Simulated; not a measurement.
All-electron atom: Kr I in [Ar] 3d9 4s2 4p6 4d1 (not the ground configuration). All-electron calculation, Dirac Kohn-Sham, BLYP, spin-unpolarised, spherical densities, point nucleus; open shells fill j = l - 1/2 first. Program: a radial shooting solver on a logarithmic mesh with Libxc functionals.

Radial electron density D(r) = 4 pi r^2 rho(r):

| r (bohr) | D(r) (e/bohr) |
|---|---|
| 0.001631 | 1.197 |
| 0.002228 | 2.093 |
| 0.003068 | 3.653 |
| 0.004225 | 6.231 |
| 0.005772 | 10.18 |
| 0.007949 | 16.14 |
| 0.01095 | 24.14 |
| 0.01496 | 33.12 |
| 0.0206 | 41.29 |
| 0.02814 | 45.02 |
| 0.03875 | 42.68 |
| 0.05336 | 37.85 |
| 0.0729 | 39.12 |
| 0.1004 | 48.79 |
| 0.1372 | 53.29 |
| 0.1889 | 41.46 |
| 0.2601 | 29.57 |
| 0.3553 | 33.85 |
| 0.4894 | 34.55 |
| 0.6739 | 19.57 |
| 0.9206 | 8.412 |
| 1.268 | 6.567 |
| 1.732 | 5.013 |
| 2.385 | 2.078 |
| 3.285 | 0.4942 |
| 4.488 | 0.1385 |
| 6.18 | 0.09678 |
| 8.511 | 0.07688 |
| 11.63 | 0.04394 |
| 16.01 | 0.01430 |
| 21.87 | 0.002322 |
| 30.12 | 0.0001350 |

D(r) has 3 maxima, at r = 0.0291, 0.130, 0.427 bohr, and minima at 0.0602, 0.273 bohr, inside which lie 2.08, 10.98 electrons.

Timing: the calculation behind this needed 0.11 s (wall time) on one thread (processor not recorded).
